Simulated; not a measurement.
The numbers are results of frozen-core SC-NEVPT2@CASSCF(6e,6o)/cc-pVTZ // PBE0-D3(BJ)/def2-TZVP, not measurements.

Input:
```yaml
crystal:
  periodic: [false, false, false]
  atoms:
    - { symbol: C, position_ang: [1.967599, 0.177062, -0.125219] }
    - { symbol: N, position_ang: [0.831179, -0.126723, -0.030525] }
    - { symbol: C, position_ang: [-0.37361, -0.721717, 0.250498] }
    - { symbol: O, position_ang: [-1.351335, -0.060634, -0.283293] }
    - { symbol: H, position_ang: [-1.073839, 0.73201, -0.78456] }
basis:
  gaussian: { orbitals: cc-pVTZ }
correlation:
  method: sc_nevpt2
  active_space: { window: { electrons: 6, orbitals: 6 } }
```

Output:

```
WARN dft: RAYON_NUM_THREADS=2 ignored (pool sized by the plan → 2); use --threads N
Functional definition: HF
811 factors; integrals over basis functions are off by at most 1.0e-3 eV
mean field evaluation 1: about -5592.2045 eV, gradient 3.0e1 eV
mean field evaluation 2: about -5592.2099 eV, gradient 3.0e1 eV
mean field evaluation 4: about -5594.1943 eV, gradient 4.0e0 eV
mean field evaluation 8: about -5594.2501 eV, gradient 1.4e-1 eV
mean field -5594.25016450 eV, -205.5849016265 hartree, gradient 3.4e-6 eV, S^2 0.000000; 0 other end points of the search recorded, 0 dependent functions left out; unrestricted orbitals would lower it
reference -5594.25016450 eV, -205.5849016265 hartree; 14, 14 occupied and 120, 120 virtual orbitals, 811 factors
state -5596.96428800 eV, -205.6846438255 hartree
state -5596.96428800 eV, -205.6846438255 hartree; corrected -5612.28718015 eV, -206.2477497257 hartree
Total energy: -5612.28718015 eV, -206.2477497257 hartree
```
